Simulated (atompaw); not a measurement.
Cutoff test, phosphorus (P), PAW (atompaw)

phosphorus (P), PAW, made with atompaw 4.2.0.5 (PBEsol, scalar-relativistic). Core [Ne], reference 3s2 3p3. Waves: 3s (bound): rc 1.55 bohr; 3s channel at -0.15 Ry: rc 1.55 bohr; 3p (bound): rc 1.80 bohr; 3p channel at -0.05 Ry: rc 1.80 bohr. Local part: troulliermartins scheme with l = 2 at 0 Ry, radius 1.45 bohr. Core correction: smooth core density matched at 1.60 bohr. Augmentation charge: sinc compensation charge, radius 1.70 bohr; PAW radius 1.80 bohr; waves and projectors: custom rrkj gramschmidtortho.

The pseudo-atom Hamiltonian at the reference potential is diagonalised in spherical Bessel functions j_l(qr) that vanish at 20 bohr, with q² up to the cutoff. All-electron valence levels (Ry): 3s -1.0229, 3p -0.4028.

Q: How do the lowest levels (Ry) of each channel move with the cutoff, and are there ghosts?

A:

```json
{"cutoff (Ry)": "8", "s #1": "-1.0102", "s #2": "-0.0220", "p #1": "-0.3891", "p #2": "0.0297", "d #1": "0.0653", "d #2": "0.1475", "f #1": "0.1143", "f #2": "0.2438", "Σ f·Δε (mRy)": "66.8"}
{"cutoff (Ry)": "10", "s #1": "-1.0158", "s #2": "-0.0223", "p #1": "-0.3965", "p #2": "0.0294", "d #1": "0.0652", "d #2": "0.1469", "f #1": "0.1143", "f #2": "0.2438", "Σ f·Δε (mRy)": "33.1"}
{"cutoff (Ry)": "12", "s #1": "-1.0198", "s #2": "-0.0226", "p #1": "-0.3999", "p #2": "0.0293", "d #1": "0.0652", "d #2": "0.1464", "f #1": "0.1143", "f #2": "0.2438", "Σ f·Δε (mRy)": "15.0"}
{"cutoff (Ry)": "15", "s #1": "-1.0218", "s #2": "-0.0228", "p #1": "-0.4019", "p #2": "0.0292", "d #1": "0.0651", "d #2": "0.1461", "f #1": "0.1143", "f #2": "0.2438", "Σ f·Δε (mRy)": "5.0"}
{"cutoff (Ry)": "21", "s #1": "-1.0227", "s #2": "-0.0229", "p #1": "-0.4026", "p #2": "0.0292", "d #1": "0.0650", "d #2": "0.1453", "f #1": "0.1143", "f #2": "0.2438", "Σ f·Δε (mRy)": "1.1"}
{"cutoff (Ry)": "25", "s #1": "-1.0227", "s #2": "-0.0229", "p #1": "-0.4027", "p #2": "0.0292", "d #1": "0.0650", "d #2": "0.1451", "f #1": "0.1143", "f #2": "0.2438", "Σ f·Δε (mRy)": "0.6"}
{"cutoff (Ry)": "30", "s #1": "-1.0228", "s #2": "-0.0229", "p #1": "-0.4028", "p #2": "0.0292", "d #1": "0.0649", "d #2": "0.1449", "f #1": "0.1143", "f #2": "0.2438", "Σ f·Δε (mRy)": "0.4"}
{"cutoff (Ry)": "35", "s #1": "-1.0229", "s #2": "-0.0229", "p #1": "-0.4028", "p #2": "0.0292", "d #1": "0.0649", "d #2": "0.1447", "f #1": "0.1143", "f #2": "0.2438", "Σ f·Δε (mRy)": "0.2"}
{"cutoff (Ry)": "400", "s #1": "-1.0230", "s #2": "-0.0229", "p #1": "-0.4028", "p #2": "0.0292", "d #1": "0.0649", "d #2": "0.1444", "f #1": "0.1143", "f #2": "0.2438", "Σ f·Δε (mRy)": "0.0"}
```

Result: no extra level below or beside the all-electron valence levels (s, p, d, f tested); 10 mRy is reached at 15 Ry and 1 mRy at 25 Ry.

Time and hardware: the atompaw run behind this took 1.7 s on one thread (processor not recorded).
